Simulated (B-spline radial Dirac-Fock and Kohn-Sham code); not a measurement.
**Rf 5p3/2: cross section and angular parameters**

System: the free rutherfordium atom, configuration [Rn] 5f14 6d2 7s2 (predicted ground configuration); threshold 318.3 eV (orbital energy of the model). Calculated with a radial atomic solver, using Dirac-Hartree-Slater photoionisation with a Latter tail; cross sections with all multipoles, angular parameters from the dipole term and its interference with E2.

```
hν (eV)  σ (kb)       β       γ       δ
    332     259  -0.588  -0.163   0.084
    372     225  -0.751   0.056   0.016
    519     155  -0.391  -0.147   0.078
    600     134  -0.156  -0.089   0.085
    800    97.3   0.273   0.111   0.072
   1040    70.9   0.595   0.275   0.050
   1220    57.4   0.760   0.344   0.036
 1253.6    55.3   0.785   0.353   0.034
   1560    40.4   0.972   0.390   0.016
   1800    32.7   1.077   0.384   0.007
   2000    27.9   1.148   0.366   0.001
 2984.4    14.5   1.371   0.223  -0.010
   3150    13.2   1.396   0.197  -0.010
   3220    12.8   1.406   0.187  -0.010
   3290    12.3   1.415   0.177  -0.010
   4440    7.22   1.534   0.041  -0.006
   5000    5.80   1.573  -0.001  -0.003
   5580       ?       ?       ?       ?
   6350    3.68   1.642  -0.049   0.006
   7660    2.53   1.686  -0.037   0.015
 8047.8    2.29   1.696  -0.025   0.017
  12000   0.980   1.760   0.215   0.036
```

Task: Give the values at 5580 eV.

Result: σ = 4.72 kb, β = 1.607, γ = -0.030, δ = 0.001.
